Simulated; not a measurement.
A search over several starts for the lowest SCF solution of cis-[Fe(NCS)2(en)2]+ (C₆H₁₆FeN₆S₂⁺) at the given spin, in a small basis.

```yaml
crystal:
  periodic: [false, false, false]
  atoms:
    - {symbol: Fe, position_ang: [0.433462, -0.003737, 0.434072]}
    - {symbol: N, position_ang: [0.180016, -0.099954, 2.332594]}
    - {symbol: C, position_ang: [0.070899, -0.208530, 3.527093]}
    - {symbol: S, position_ang: [-0.084727, -0.345874, 5.098058]}
    - {symbol: N, position_ang: [2.333451, 0.077498, 0.186531]}
    - {symbol: C, position_ang: [3.529704, 0.175339, 0.086587]}
    - {symbol: S, position_ang: [5.103059, 0.298337, -0.056695]}
    - {symbol: N, position_ang: [-1.845037, 0.249697, 0.341423]}
    - {symbol: C, position_ang: [-2.129508, 1.631940, 0.781981]}
    - {symbol: C, position_ang: [-1.201632, 2.589665, 0.054901]}
    - {symbol: N, position_ang: [0.191888, 2.185785, 0.310904]}
    - {symbol: H, position_ang: [-2.318965, 0.065986, -0.546722]}
    - {symbol: H, position_ang: [-2.240191, -0.410187, 1.015330]}
    - {symbol: H, position_ang: [-3.182273, 1.919335, 0.620001]}
    - {symbol: H, position_ang: [-1.937980, 1.679946, 1.866052]}
    - {symbol: H, position_ang: [-1.378842, 2.538505, -1.033409]}
    - {symbol: H, position_ang: [-1.405883, 3.628885, 0.364721]}
    - {symbol: H, position_ang: [0.481706, 2.472143, 1.251569]}
    - {symbol: H, position_ang: [0.844512, 2.643546, -0.329010]}
    - {symbol: N, position_ang: [0.291155, -2.189927, 0.172512]}
    - {symbol: C, position_ang: [0.035383, -2.578896, -1.225275]}
    - {symbol: C, position_ang: [0.773677, -1.619504, -2.142501]}
    - {symbol: N, position_ang: [0.344403, -0.236039, -1.846910]}
    - {symbol: H, position_ang: [1.228436, -2.487312, 0.462203]}
    - {symbol: H, position_ang: [-0.354591, -2.647846, 0.819259]}
    - {symbol: H, position_ang: [0.336247, -3.619024, -1.438118]}
    - {symbol: H, position_ang: [-1.051929, -2.516100, -1.404885]}
    - {symbol: H, position_ang: [1.856677, -1.678703, -1.948134]}
    - {symbol: H, position_ang: [0.612370, -1.896074, -3.198263]}
    - {symbol: H, position_ang: [-0.540730, -0.040269, -2.321652]}
    - {symbol: H, position_ang: [1.025230, 0.421387, -2.234216]}
basis:
  gaussian: {orbitals: def2-SVP, initial_orbitals: start.molden}
total_charge: 1
magnetization: {spin_polarized: true, initial_magnetization: 5}
hamiltonian: {xc: pbe, dispersion: d4}
output: {orbitals: {seedname: orbitals}}
```

The file start.molden holds the orbitals of an earlier run on this structure, at another level or in another basis.

```sh
$ dft run in.yaml --threads 2 --pin off --events-out ev --progress --plain --max-ram 32768MiB --backend cuda --devices 0, --max-vram 18GiB
```

Output, abridged:

```
Functional definition: PBE
  name "PBE"
  cite "Perdew, Burke & Ernzerhof, Phys. Rev. Lett. 77, 3865 (1996) doi:10.1103/PhysRevLett.77.3865"
  parent pbe
  parameter kappa = 0.804
  parameter beta = 0.06672455060314922
  exchange = pbe_x(kappa = kappa, mu = beta*pi^2/3)
  correlation = pbe_c(beta = beta)
3698 factors; their error is unknown
mean field evaluation 1: about -71422.1134 eV, gradient 7.5e0 eV
mean field evaluation 2: about -71422.3608 eV, gradient 2.8e-1 eV
mean field evaluation 4: about -71422.1689 eV, gradient 3.9e-3 eV
mean field evaluation 8: about -71231.3189 eV, gradient 2.0e2 eV
mean field evaluation 16: about -71422.2858 eV, gradient 2.1e0 eV
mean field evaluation 32: about -71404.2722 eV, gradient 6.1e1 eV
mean field evaluation 64: about -71420.0463 eV, gradient 2.1e0 eV
mean field -71422.16892019 eV, -2624.7162961321 hartree, gradient 2.4e-5 eV, S^2 8.760611; 5 other end points of the search recorded, 0 dependent functions left out
reference -71422.16898372 eV, -2624.7162984667 hartree; 78, 73 occupied and 237, 242 virtual orbitals, 3698 factors
Total energy: -71423.25288949 eV, -2624.7561312692 hartree
```

Run time 40 s (2 threads of AMD EPYC 7R13 on a shared host and a share (18 GiB) of an NVIDIA H100 80GB HBM3), peak host memory 1.1 GiB.
